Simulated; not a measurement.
Ideal-gas functions of ClFGeH₄Sn, SMILES `[F][SnH]([Cl])[GeH3]` at 400 K and 1 bar, from a frequency run at PBE0-D4/def2-TZVP.

Molar mass 249.8 g/mol, point group C1 (symmetry number 1), electronic degeneracy 1, moments of inertia 194.576, 511.615, 626.43 u Å². Harmonic wavenumbers (cm⁻¹, unscaled): 54, 67, 102, 145, 223, 373, 441, 449, 560, 574, 618, 769, 873, 874, 1950, 2165, 2180, 2191.

Use S(trans) = R[1.5 ln M + 2.5 ln T − 1.1517]; rotational temperatures θ = 24.2544 K / I; S(rot) = R[ln(√π/σ · √(T³/θAθBθC)) + 1.5]; for each mode x = 1.438777 ν̃/T, S = R[x/(eˣ − 1) − ln(1 − e⁻ˣ)] and H = RT x/(eˣ − 1); 1 cm⁻¹ = 0.0119627 kJ/mol; R = 8.31446 J/(mol·K).

By hand: the entropy, in J/(mol·K).

Translation 183.8. Rotation: θ = 0.1247, 0.0474, 0.0387 K, giving 126.8. Vibration, mode by mode: 21.95, 20.17, 16.70, 13.82, 10.37, 6.47, 5.30, 5.18, 3.77, 3.62, 3.20, 2.08, 1.55, 1.54, 0.06, 0.03, 0.03, 0.03, in all 115.9. Electronic 0.0. Sum 426.5 J/(mol·K).

By hand: H − E and G − E in kJ/mol, counted from the electronic energy.

Zero-point energy ½ × 14608 × 0.0119627 = 87.4; thermal vibration 22.2; translation, rotation and pV give 4 RT = 13.3. H − E = 122.9 kJ/mol, and G − E = 122.9 − 400 × 426.5/1000 = -47.7 kJ/mol.

Vibration gives 27 % of the entropy, 72.6 J/(mol·K) of it from the modes under 150 cm⁻¹: soft modes count most, and the harmonic formula is weakest for them. The sum counts one conformer and one mirror image; others add a mixing term.

Wall-clock times of runs on this molecule (8 atoms): PBE0-D4/def2-TZVP relaxation, 31 s; PBE0-D4/def2-TZVP vibrational analysis, 2.2 min. They ran on 4 threads of Arm Neoverse V1. The hosts were shared with other jobs. The program was a development build.
